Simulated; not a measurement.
Polarisabilities and homonuclear dispersion coefficients (atomic units). Level of theory: scalar-relativistic Kohn-Sham, LDA (Slater exchange, VWN5 correlation), spin-unpolarised, spherical densities, finite nucleus; Fermi nuclear charge, rms radius of each element as measured or else 0.836 A^(1/3) + 0.57 fm (a radial shooting solver on a logarithmic mesh with Libxc functionals). Response by self-consistent Sternheimer equations with the Hartree and adiabatic LDA kernel, the relativistic mass of each level held fixed and spin-orbit coupling left out. For heavy and open-shell atoms this level of theory can miss by tens of per cent. "Uncoupled" leaves out the induced potential. Quadrupole and octupole values are given only where no p, d or f shell is open.

Cm: configuration [Rn] 5f7 6d1 7s2; alpha1 (bohr^3) 134.9; alpha1, uncoupled 266.8; C6 1951; recommended alpha1 144 +/- 25
Bi3+: configuration [Hg]; alpha1 (bohr^3) 9.387; alpha1, uncoupled 17.93; alpha2 (bohr^5) 25.40; alpha3 (bohr^7) 163.5; C6 57.56; C8 889.9
Lr3+: configuration [Rn] 5f14; alpha1 (bohr^3) 5.956; alpha1, uncoupled 13.11; alpha2 (bohr^5) 11.46; alpha3 (bohr^7) 86.85; C6 40.82; C8 441.7
Bk: configuration [Rn] 5f9 7s2; alpha1 (bohr^3) 122.1; alpha1, uncoupled 232.9; C6 1791; recommended alpha1 125 +/- 25
Lu+: configuration [Xe] 4f14 6s2; alpha1 (bohr^3) 55.39; alpha1, uncoupled 98.95; alpha2 (bohr^5) 882.5; alpha3 (bohr^7) 7874; C6 539.2; C8 33280
Pr: configuration [Xe] 4f3 6s2; alpha1 (bohr^3) 195.1; alpha1, uncoupled 305.7; C6 3294; recommended alpha1 216 +/- 20
Ba3+: configuration [Kr] 4d10 5s2 5p5; alpha1 (bohr^3) 8.266; alpha1, uncoupled 14.01; C6 52.05
Pm+: configuration [Xe] 4f5 6s1; alpha1 (bohr^3) 78.96; alpha1, uncoupled 150.4; C6 709.6

Recommended values: Schwerdtfeger and Nagle, table of static dipole polarisabilities (2023 update), measured or computed.

Beside tabulated values, note that spin-unpolarised runs miss the spin-polarisation part of the exchange energy of open shells.

Cost: 8 timed runs behind this took 0.84 to 1.9 s of wall time each (median 1.3 s), on one thread (processor not recorded).
